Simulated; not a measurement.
Basis sets compared for TiMeF3 (CH₃F₃Ti). Charge 0, multiplicity 1. Geometry r2SCAN-D4/def2-SVP. The program on 4 threads of Arm Neoverse V2 on a shared host; times are rough, and most runs start from earlier orbitals.

```xyz
8

Ti   -0.573    0.762   -0.173
C     0.633   -0.841    0.191
H     0.008   -1.713    0.452
H     1.309   -0.603    1.030
H     1.225   -1.063   -0.713
F     0.477    2.098   -0.551
F    -1.489    1.036    1.282
F    -1.589    0.324   -1.517
```

The 6-31G sets use Cartesian d functions. B3LYP takes the VWN-RPA correlation.

Binding counts from free atoms (Ti triplet, C triplet, H doublet, F doublet) in the same basis, without a counterpoise term.

```
                            level  functions  energy (Eh)  HOMO (eV)  LUMO (eV)  binding per atom (eV)  wall time
                  PBE-D4/def2-SVP        102   -1188.2168      -7.20      -3.36                   4.62     0.75 s
                 PBE-D4/def2-TZVP        187   -1188.7479      -7.35      -3.54                      –      1.4 s
r2SCAN-D4/def2-TZVP (with forces)        187   -1189.1248      -7.70      -3.44                      –      3.1 s
                   B3LYP-D4/6-31G         71   -1189.0395      -8.55      -2.74                   4.27     0.95 s
               B3LYP-D4/def2-TZVP        187   -1189.3168      -8.64      -2.78                   4.33        2 s
                 PBE0-D4/def2-SVP        102   -1188.2170      -8.85      -2.47                   4.34      1.1 s
                PBE0-D4/def2-TZVP        187   -1188.7473      -8.88      -2.45                   4.31      1.8 s
```

Task: Estimate the rows for PBE-D4/def2-TZVPD, r2SCAN-D4/def2-TZVPD, PBE0-D4/def2-TZVPD.

Result: 
```json
{"level": "PBE-D4/def2-TZVPD", "functions": "232", "energy (Eh)": "-1188.7511", "HOMO (eV)": "-7.35", "LUMO (eV)": "-3.54", "binding per atom (eV)": "–", "wall time": "2.1 s"}
{"level": "r2SCAN-D4/def2-TZVPD", "functions": "232", "energy (Eh)": "-1189.1281", "HOMO (eV)": "-7.67", "LUMO (eV)": "-3.41", "binding per atom (eV)": "–", "wall time": "3.7 s"}
{"level": "PBE0-D4/def2-TZVPD", "functions": "232", "energy (Eh)": "-1188.7507", "HOMO (eV)": "-8.86", "LUMO (eV)": "-2.43", "binding per atom (eV)": "4.31", "wall time": "2.8 s"}
```
